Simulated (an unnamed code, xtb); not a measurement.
Species: S$_{2}$ (charge 0, singlet). SMILES: S=S. The singlet is an excited state: the ground state of S$_{2}$, like that of O$_{2}$, is a triplet. The DFT values are for the spin-restricted closed-shell singlet.

Atoms: S1, S2. Bonds: S1-S2.

Optimised bond lengths (Å) and angles (degrees) at several levels: GFN-FF with xtb; GFN2-xTB with xtb; SVWN5/def2-TZVP with the unnamed code; PBE/def2-TZVP with the unnamed code; r2SCAN/def2-TZVP with the unnamed code; PBE0/def2-TZVP with the unnamed code; wB97X-V/def2-TZVP with the unnamed code.

```tsv
coordinate	GFN-FF	GFN2-xTB	SVWN5/def2-TZVP	PBE/def2-TZVP	r2SCAN/def2-TZVP	PBE0/def2-TZVP	wB97X-V/def2-TZVP
S1-S2	1.803	1.899	1.899	1.915	1.901	1.889	1.878
```
